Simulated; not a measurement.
Reactions of C$_{2}$H$_{10}$BNSi (`CBN[SiH2]C`).

Calculated with an electronic-structure code (gas phase, PBE0-D4/def2-TZVP geometries, no zero-point term in ΔE). CBS: MP2 limit from def2 TZ/QZ plus the TZ coupled-cluster correction, frozen cores. This one scheme is used for every species. Functionals use def2-TZVPP. def2 core potentials past Kr. For Br, Sn outer-core shells are correlated without core-valence functions, which leaves a few kJ/mol of doubt a bond. Scalar relativity is left out up to krypton. Each species was taken in one conformer, which may not be the lowest.

| reaction | r2SCAN-D4 (kcal/mol) | PBE0-D4 (kcal/mol) | HF/CBS(def2) (kcal/mol) | CCSD(T)/CBS(def2) (kcal/mol) |
| --- | --- | --- | --- | --- |
| `CBN[SiH2]C` + `[NH2][ZnH]` → `C[SiH2][Zn][NH2]` + `CBN` | 4.5 | 3.0 | 7.9 | 5.3 |
| `CBN[SiH2]C` + `BBr` → `C[SiH2]BBr` + `CBN` | 12.6 | 11.3 | 17.3 | 14.0 |
| `CBN[SiH2]C` + `O=CO` → `CBOC=O` + `C[SiH2]N` | 6.9 | 7.7 | 2.2 | 6.2 |
| `CBN[SiH2]C` + `FCS` → `CBSCF` + `C[SiH2]N` | 8.6 | 8.9 | 10.5 | 9.5 |
| `CBN[SiH2]C` + `[NH2][Al]([F])[F]` → `C[NH][Al]([F])[F]` + `BN[SiH2]C` | 22.2 | 21.5 | 18.7 | 21.5 |
| `CBN[SiH2]C` + `[NH2][SnH3]` → `C[SiH2][NH][SnH3]` + `CBN` | -4.3 | -4.5 | -5.1 | -4.9 |
| `CBN[SiH2]C` + H–F → `CBF` + `C[SiH2]N` | -4.4 | -2.6 | -9.4 | -2.2 |
| `CBN[SiH2]C` + PH₃ → `C[SiH2]P` + `CBN` | 4.1 | 2.9 | 7.9 | 5.6 |
| `CBN[SiH2]C` + `BC(O)[SiH3]` → `BC([SiH3])OC` + `CBN[SiH3]` | 21.1 | 21.1 | 19.8 | 21.7 |
| `CBN[SiH2]C` + `O=C(O)O` → `CBOC(=O)O` + `C[SiH2]N` | 5.4 | 6.3 | 1.6 | 5.1 |

Largest T1 diagnostic: 0.016, for `O=CO`.

Wall-clock times of runs on species here (2 to 15 atoms): PBE0-D4/def2-TZVPP single point (25 runs), 0.15 to 7.5 s each; PBE0-D4/def2-TZVP vibrational analysis (20 runs), 1.2 s to 4.9 min each. They ran on 2 to 4 threads of various AMD EPYC, Arm Neoverse and Intel Xeon processors (where recorded). Some hosts were shared, so the times are rough. The program was a development build.
